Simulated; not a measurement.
Reactions of ClH2NSi, SMILES `N[Si]Cl`.

Calculated with an electronic-structure code (gas phase, PBE0-D4/def2-TZVP geometries, no zero-point term in ΔE). CCSD(T)/CBS adds triple-zeta CCSD(T) − MP2 to the extrapolated MP2 energy (def2 sets, frozen cores). Small cases extrapolate CCSD(T) itself. DFT in def2-TZVPP. Elements past krypton have def2 core potentials. For In outer-core shells are correlated without core-valence functions, which leaves a few kJ/mol of doubt a bond. One conformer a species, not always the lowest.

```
                                                               reaction  PBE-D4 (kJ/mol)  r2SCAN-D4 (kJ/mol)
                                 `N[Si]Cl` + `CNC` → `CN(C)[Si]N` + HCl               43                  43
                                       `N[Si]Cl` + H₂O → `N[Si]O` + HCl               17                  12
                                       `N[Si]Cl` + H₂S → `N[Si]S` + HCl               31                  33
                                       `N[Si]Cl` + H₂ → `[SiH]Cl` + NH₃              116                 123
                                      `N[Si]Cl` + H₂S → `S[Si]Cl` + NH₃               -1                   6
                                      `N[Si]Cl` + H₂O → `O[Si]Cl` + NH₃              -31                 -33
                                    `N[Si]Cl` + CH₃SH → `CS[Si]N` + HCl               30                  33
                                    `N[Si]Cl` + CH₃OH → `CO[Si]N` + HCl                9                   4
                                `N[Si]Cl` + `CBNC` → `C[Si]Cl` + `CNBN`               39                  42
`N[Si]Cl` + `C[CH2][In]([NH2])[Cl]` → `CC[Si]N` + `[NH2][In]([Cl])[Cl]`               27                  23
```

**Question.** Give the CCSD(T)/CBS values in the same order. (Estimate.)

**Answer.** Computed: 39, 13, 36, 115, 9, -30, 35, 2, 41, 25 kJ/mol.

Largest T1 diagnostic: 0.014, for `S[Si]Cl`.

Extrapolated directly: `N[Si]Cl` + H₂O → `N[Si]O` + HCl; `N[Si]Cl` + H₂S → `N[Si]S` + HCl; `N[Si]Cl` + H₂ → `[SiH]Cl` + NH₃; `N[Si]Cl` + H₂S → `S[Si]Cl` + NH₃; `N[Si]Cl` + H₂O → `O[Si]Cl` + NH₃.

Wall-clock times of runs on species here (2 to 13 atoms): PBE-D4/def2-TZVPP single point (23 runs), 0.1 to 18 s each on 2 to 4 threads, plus one NVIDIA H100 GPU for one of the runs; PBE0-D4/def2-TZVP vibrational analysis (22 runs), 0.15 s to 4.2 min each on 2 to 4 threads. They ran on various AMD EPYC, Arm Neoverse and Intel Xeon processors (where recorded). Some hosts and some GPUs were shared, so the times are rough. The program was a development build.
